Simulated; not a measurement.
Lr35+, 68 electrons, occupied as [Xe] 4f14 (the NIST ground configuration). Method: non-relativistic Kohn-Sham, TPSS, spin-polarised, spherical densities, point nucleus; meta-GGA in the generalised Kohn-Sham scheme; relativity is left out, which matters for an element this heavy; computed with a radial shooting solver on a logarithmic mesh with Libxc functionals.

Normalised radial functions P(r) = r R(r), r in bohr:

```
   r/bohr * 5s (the largest magnitude, 1.65, reaches the edge; | marks zero)
 0.001802                             |  *
 0.002048                             |  *
 0.002327                             |  *
 0.002666                             |   *
  0.00303                             |   *
 0.003444                             |   *
 0.003946                             |   *
 0.004485                             |    *
 0.005097                             |    *
 0.005793                             |    *
 0.006637                             |    *
 0.007543                             |    *
 0.008573                             |    *
 0.009822                             |    *
  0.01116                             |   *
  0.01269                             |   *
  0.01442                             |  *
  0.01652                             |*
  0.01878                             *
  0.02134                           * |
  0.02445                         *   |
  0.02779                       *     |
  0.03158                      *      |
   0.0359                     *       |
  0.04113                    *        |
  0.04674                     *       |
  0.05312                       *     |
  0.06086                          *  |
  0.06917                             *
  0.07862                             |    *
  0.08936                             |        *
   0.1024                             |          *
   0.1164                             |           *
   0.1322                             |         *
   0.1515                             |    *
   0.1722                           * |
   0.1957                    *        |
   0.2224              *              |
   0.2548            *                |
   0.2896               *             |
   0.3292                      *      |
   0.3771                             |   *
   0.4286                             |              *
   0.4872                             |                      *
   0.5537                             |                          *
   0.6344                             |                         *
    0.721                             |                    *
   0.8195                             |              *
   0.9388                             |       *
    1.067                             |   *
    1.213                             | *
    1.378                             |*
    1.579                             *
    1.795                             *
```

5s: eigenvalue -1305.4 eV, 4 radial nodes at r = 0.0186, 0.0683, 0.167, 0.360 bohr, <r> = 0.576 bohr, 90 % of the charge inside 0.798 bohr.

Cost: the run behind this took 0.21 s on one thread (processor not recorded).
